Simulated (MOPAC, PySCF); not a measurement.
C$_{6}$H$_{18}$InN$_{3}$, SMILES `[N]([In]([N](C)C)[N](C)C)(C)C`, neutral singlet in the gas phase. 

Cartesian coordinates (Å):
SMILES: C[N](C)[In]([N](C)C)[N](C)C
```xyz
28

C     -1.5521     2.5419    -0.6594
N     -0.2266     1.9898    -0.4885
C      0.7719     2.9876    -0.1749
In     0.0115     0.0143     0.0868
N      1.8189    -0.9142    -0.3167
C      2.9024    -0.1631    -0.9107
C      2.2681    -2.0515     0.4550
N     -1.6777    -1.1685     0.2777
C     -1.5640    -2.6090     0.2213
C     -2.8345    -0.7149     1.0172
H     -1.5603     3.2953    -1.4863
H     -1.9479     3.0709     0.2475
H     -2.2809     1.7521    -0.9335
H      0.5629     3.5588     0.7674
H      1.7774     2.5313    -0.0682
H      0.8412     3.7494    -0.9915
H      2.5164     0.6779    -1.5221
H      3.6273     0.2611    -0.1667
H      3.5038    -0.8143    -1.5931
H      1.4114    -2.6134     0.8802
H      2.9469    -1.7831     1.3066
H      2.8428    -2.7645    -0.1877
H     -1.4749    -3.1005     1.2259
H     -0.6864    -2.9162    -0.3832
H     -2.4676    -3.0558    -0.2637
H     -2.8989     0.3924     1.0246
H     -3.7774    -1.0963     0.5512
H     -2.8538    -1.0576     2.0850
```
Charge 0, spin multiplicity 1.

All levels are single points at this geometry (PBE-D3(BJ)/def2-SVP); Pople sets use spherical d functions. Orbital energies aren't observables, and empty levels follow the basis.

PBE/6-31G* (LANL2DZ on In) in PySCF gives HOMO (eV) = -4.17.

**Question.** Estimate the HOMO (eV) from each of these levels: PBE-D3(BJ)/def2-TZVP in PySCF; B3LYP/LANL2DZ in PySCF; BP86/6-31G* (LANL2DZ on In) in PySCF; M06-2X/6-31G* (LANL2DZ on In) in PySCF; AM1 in MOPAC.

**Answer.** 
| level | HOMO (eV) |
|---|---|
| PBE-D3(BJ)/def2-TZVP in PySCF | -4.48 |
| B3LYP/LANL2DZ in PySCF | -5.10 |
| BP86/6-31G* (LANL2DZ on In) in PySCF | -4.28 |
| M06-2X/6-31G* (LANL2DZ on In) in PySCF | -6.74 |
| AM1 in MOPAC | -8.38 |
